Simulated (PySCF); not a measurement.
**Stretching ThH**

Set-up: Th ANO-RCC-VDZP, H ANO-RCC-VDZP; spin-free X2C with a Gaussian nucleus (PySCF 2.14). Energies in eV from Th (6d2 7s2) + H in their ground configurations at the same level. State: doublet, about 0.1 electrons in the 5f shell (Mulliken).

```csv
R (Å),MN15
1.748,-2.505
1.830,-2.752
1.911,-2.888
1.972,-2.932
2.033,-2.938
2.094,-2.911
2.175,-2.837
2.277,-2.698
2.399,-2.485
2.562,-2.158
```

Problem. Put a parabola through the three lowest points of the MN15 curve and estimate Re, k and ωe (reduced mass 1.003 u; 1 eV/Å² = 0.16022 mdyn/Å; ωe = 1302.8·√(k/μ) cm⁻¹).

Solution. Through R = 1.972, 2.033, 2.094 Å the second-order coefficient is 4.43 eV/Å², so Re ≈ 2.014 Å, k ≈ 1.42 mdyn/Å and ωe ≈ 1551 cm⁻¹. A polynomial fit of higher order to the unrounded MN15 energies gives Re = 2.011 Å, k = 1.47 mdyn/Å, ωe = 1577 cm⁻¹; anharmonicity and rounding make the difference.

The higher-order fit for each curve: MN15: Re = 2.011 Å, ωe = 1577 cm⁻¹, De = 2.94 eV.

⟨S²⟩ is raised (ThH 0.99), so spin contamination touches these numbers. ⟨S²⟩ of the unrestricted solution departs from its pure value on part of the curve, where spin states mix. Spin–orbit coupling is left out, which matters for elements this heavy, above all for dissociation energies. The state is the lowest single determinant that the PBE0 search found; with open d or f shells the true ground state can be another one.
